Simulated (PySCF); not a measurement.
**[Pb(NC)2]2+ at several levels of theory**

Computed with PySCF 2.14.0 (density fitting, no spin-orbit coupling) at the geometry relaxed with PBE:

```xyz
5
[Pb(NC)2]2+ (singlet)
Pb    0.0000    0.0000    0.0000
N     0.0000    0.0000    2.4255
C     0.0000    0.0000    3.6146
N     0.0000    0.0000   -2.4255
C     0.0000    0.0000   -3.6146
```

| level | basis | state | HOMO (eV) | gap (eV) | charge on Pb1 (e) | dipole about the centre of mass (D) | largest force component (eV/Å) |
| --- | --- | --- | --- | --- | --- | --- | --- |
| PBE | Pb def2-SVP with ECP60, N def2-SVP, C def2-SVP | singlet | -18.51 | 0.46 | 1.55 | 0.00 | 0.00 |
| PBE | Pb def2-TZVP with ECP60, N def2-TZVP, C def2-TZVP | singlet | -18.56 | 0.51 | 1.63 | 0.00 | 0.74 |
| PBE | Pb x2c-SVPall, N x2c-SVPall, C x2c-SVPall | singlet | -18.52 | 0.46 | 1.57 | 0.00 | 0.14 |

Charges are Mulliken's, which hang on the basis. The relaxation used the grid (50, 194), these runs (75, 302) or, all-electron (x2c bases, spin-free X2C Hamiltonian), (99, 590).

Order these levels, in the first row's basis, by the HOMO–LUMO gap they give here, smallest first.
A. revPBE
B. TPSSh
C. PBE0
D. r2SCAN

A (0.47 eV), D (0.51 eV), B (0.77 eV), C (1.15 eV).

And their other results?


| level | state | HOMO (eV) | gap (eV) | charge on Pb1 (e) | dipole about the centre of mass (D) | largest force component (eV/Å) |
| --- | --- | --- | --- | --- | --- | --- |
| revPBE | singlet | -18.46 | 0.47 | 1.57 | 0.01 | 0.31 |
| TPSSh | singlet | -18.83 | 0.77 | 1.61 | 0.00 | 0.61 |
| PBE0 | singlet | -19.13 | 1.15 | 1.62 | 0.00 | 1.14 |
| r2SCAN | singlet | -18.79 | 0.51 | 1.63 | 0.01 | 0.76 |

In the first row's basis the gap widens with exact exchange: 0.5 eV for PBE, revPBE, r2SCAN (none); 0.8 to 1.2 eV for TPSSh, PBE0 (a fixed share).

The relaxed state isn't the lowest spin state tried at its geometry. A frequency check found unstable modes (2, the lowest at -14 cm⁻¹), so the relaxed geometry is a saddle point, or these are noise. The gap of the closed shell is small, and it wasn't tested for a lower spin-broken solution at this geometry.

Small gap, closed shell not tested for a spin-broken solution: revPBE, TPSSh, PBE0, r2SCAN, PBE (small-core/TZVP), PBE (x2c-SVP).

Cost: 7 timed runs behind this (inputs of 5 atoms) took 2 to 19 s of wall time each (median 3.1 s), on 2 threads of Arm Neoverse V2. The hosts were shared with other jobs.
